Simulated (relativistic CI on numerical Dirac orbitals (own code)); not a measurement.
Computed by Dirac-Coulomb-Breit CI, orbitals from a KLI potential per configuration, a model potential for QED, unscaled Slater integrals (own radial code, finite nucleus).

Configurations in the expansion (outside the closed core [Kr] 4d10): 4f14.5s2.5p2, 4f14.5s2.5p.5d, 4f14.5s.5p3, 4f14.5s2.5d2, 4f14.5p4, 4f14.5s2.5p.5f, 4f14.5s.5p2.5d, 4f14.5s2.5p.5g, 4f14.5s2.5f2, 4f14.5s.5p2.5f, 4f14.5p2.5d2, 4f12.5s2.5p4, 4f14.5s2.5d.5f, 4f14.5s.5p2.5g, 4f14.5s2.5p.6s, 4f14.5s2.5g2, 4f13.5s2.5p3, 4f14.5s.5p.5d2, 4f14.5p3.5d, 4f14.5s2.5d.6s, 4f13.5s.5p4, 4f14.5p2.5f2, 4f14.5s2.5d.5g, 4f14.5s2.5p.6p, 4f14.5s.5p.5d.5f, 4f14.5p3.5f, 4f14.5s2.5f.6s, 4f14.5p2.5g2, 4f14.5s2.5f.5g, 4f14.5s.5p.5d.6s, 4f13.5s2.5p.5d2, 4f14.5s2.5p.6d, 4f14.5p3.6s, 4f14.5s.5p2.6s, 4f13.5s.5p3.5d, 4f13.5s2.5p2.5d. Levels of other configurations are missing.

At this charge energies of transitions that change n are usually good to better than 1 %, and those within a shell (Δn = 0) to a few per cent.

Outline of the computed level scheme of Lv LIII. Lowest level of each configuration: 4f14.5s2.5p2 3P_0 at 0.000 eV; 4f14.5s.5p3 3P°_2 at 463.687 eV; 4f14.5s2.5p.5d 3F°_2 at 525.401 eV; 4f14.5s.5p2.5d 3D_1 at 648.105 eV; 4f14.5s2.5p.5f 3G_3 at 811.508 eV; 4f13.5s2.5p3 3G_5 at 856.968 eV; 4f14.5s.5p2.5f 3F°_2 at 935.637 eV; 4f14.5p4 3P_2 at 944.047 eV.

Some strong electric-dipole decays among the lowest 45 levels: 4f14.5s2.5p.5d 3D°_1 → 4f14.5s2.5p2 3P_0 (1.5e+13 s⁻¹); 4f14.5s2.5p.5d 3P°_0 → 4f14.5s2.5p2 3P_1 (1.0e+13 s⁻¹); 4f14.5s2.5p.5d 3F°_3 → 4f14.5s2.5p2 1D_2 (9.5e+12 s⁻¹); 4f14.5s2.5p.5d 3P°_1 → 4f14.5s2.5p2 3P_1 (9.2e+12 s⁻¹); 4f14.5s.5p3 1D°_2 → 4f14.5s2.5p2 1D_2 (8.6e+12 s⁻¹); 4f14.5s.5p3 3S°_1 → 4f14.5s2.5p2 3P_1 (7.4e+12 s⁻¹); 4f14.5s2.5p.5d 3D°_2 → 4f14.5s2.5p2 1D_2 (7.0e+12 s⁻¹); 4f14.5p4 1S_0 → 4f14.5s.5p3 1P°_1 (6.9e+12 s⁻¹).

LS names give the leading component of a level, which can be under half, so a name can repeat, a term be missing and a line seem to break the LS rules.

The run behind this took 5.7 s on one thread (processor not recorded).
